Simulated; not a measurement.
Species: Hs2+. Configuration: [Rn] 5f14 6d5 7s1 (the NIST ground configuration).

All-electron calculation, non-relativistic Kohn-Sham, exchange-only LDA, spin-polarised, spherical densities, point nucleus; open shells are filled with parallel spins first (spin-orbit coupling, left out, can overturn this in heavy ions); relativity is left out, which matters for an element this heavy. Program: a radial shooting solver on a logarithmic mesh with Libxc functionals.

Energy parts (eV):
total: -1021368.68
kinetic: 1021368.68
electron-nucleus: -2421248.95
Hartree: 393264.82
exchange: -14753.23

Orbitals (lengths in bohr, moments of r in powers of bohr):
| orbital | occ. | eigenvalue (eV) | <r^4> |
|---|---|---|---|
| 1s up | 1 | -140095.6 | 1.718e-07 |
| 1s down | 1 | -140095.6 | 1.718e-07 |
| 2s up | 1 | -25120.59 | 0.00002619 |
| 2s down | 1 | -25120.41 | 0.00002619 |
| 2p up | 3 | -24439.58 | 0.00001608 |
| 2p down | 3 | -24439.43 | 0.00001608 |
| 3s up | 1 | -6690.242 | 0.0008015 |
| 3s down | 1 | -6690.154 | 0.0008014 |
| 3p up | 3 | -6343.805 | 0.0006836 |
| 3p down | 3 | -6343.722 | 0.0006836 |
| 3d up | 5 | -5694.112 | 0.0004217 |
| 3d down | 5 | -5693.994 | 0.0004217 |
| 4s up | 1 | -1852.648 | 0.01382 |
| 4s down | 1 | -1852.509 | 0.01382 |
| 4p up | 3 | -1683.516 | 0.01374 |
| 4p down | 3 | -1683.371 | 0.01374 |
| 4d up | 5 | -1365.142 | 0.01314 |
| 4d down | 5 | -1364.979 | 0.01314 |
| 4f up | 7 | -916.8182 | 0.01089 |
| 4f down | 7 | -916.6678 | 0.01089 |
| 5s up | 1 | -445.1151 | 0.2050 |
| 5s down | 1 | -444.8139 | 0.2047 |
| 5p up | 3 | -372.6628 | 0.2336 |
| 5p down | 3 | -372.3505 | 0.2331 |
| 5d up | 5 | -241.6527 | 0.3210 |
| 5d down | 5 | -241.2846 | 0.3190 |
| 5f up | 7 | -77.6032 | 0.8009 |
| 5f down | 7 | -76.9063 | 0.7679 |
| 6s up | 1 | -81.9632 | 4.579 |
| 6s down | 1 | -79.1929 | 4.383 |
| 6p up | 3 | -59.5703 | 6.865 |
| 6p down | 3 | -56.3688 | 6.505 |
| 6d up | 5 | -25.8361 | 23.80 |
| 6d down | 0 | -21.7136 | 23.24 |
| 7s up | 1 | -18.6132 | 147.4 |
| 7s down | 0 | -14.5301 | 189.6 |

The highest occupied level is 7s up at -18.613 eV. The configuration is held as typed, so some empty levels lie below it. The electron density at the nucleus is 9.131e+05 e/bohr^3. Summed over all electrons, <r^2> = 66.38 bohr^2, which gives a Langevin (diamagnetic) susceptibility term of -52.6 x 10^-6 cm^3/mol.

Timing: the calculation behind this took 0.39 s of wall time on one thread (processor not recorded).
